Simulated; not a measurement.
Reaction (formal exchange of groups at the In–N bond): `[NH2][InH][NH2]` + `NCC(O)=S` → `N[CH2][InH][NH2]` + `NC(O)=S`

Calculated with an electronic-structure code (gas phase, PBE0-D4/def2-TZVP geometries, no zero-point term in ΔE). CCSD(T)/CBS adds triple-zeta CCSD(T) − MP2 to the extrapolated MP2 energy (def2 sets, frozen cores). Functionals use def2-TZVPP. def2 core potentials past Kr. For In outer-core shells are correlated without core-valence functions, which leaves a few kJ/mol of doubt a bond. One conformer a species, not always the lowest.

Question: Is it downhill or uphill in electronic energy at CCSD(T)/CBS, and by how much? (An estimate is asked.)

Answer: the program gave: Uphill: ΔE = +23.0 kJ/mol.

Question: What do these levels give: PBE-D4, PBE0-D4, CCSD(T)/def2-TZVPP, MP2/def2-QZVPP, SCS-MP2/def2-QZVPP, MP2/CBS(def2)? (Estimate.)

Answer: the program gave: PBE-D4 0.2, PBE0-D4 3.1, CCSD(T)/def2-TZVPP 21.1, MP2/def2-QZVPP 21.8, SCS-MP2/def2-QZVPP 23.6, MP2/CBS(def2) 22.4 kJ/mol.

Largest T1 diagnostic among the species: 0.016.

In def2-TZVPP, CCSD(T) changes the Hartree–Fock value by +5.3 kJ/mol (the triples alone add +1.4 kJ/mol) and MP2 changes it by +4.7 kJ/mol.

Wall times of runs on species here (7 to 11 atoms): PBE-D4/def2-TZVPP single point (4 runs), 1.5 to 3.1 s each; CCSD(T)/def2-TZVPP single point (4 runs), 46 s to 2.6 min each. They ran on 2 to 4 threads of AMD EPYC 7R43 or Arm Neoverse V1 (where recorded). Some hosts were shared, so the times are rough. The program was a development build.
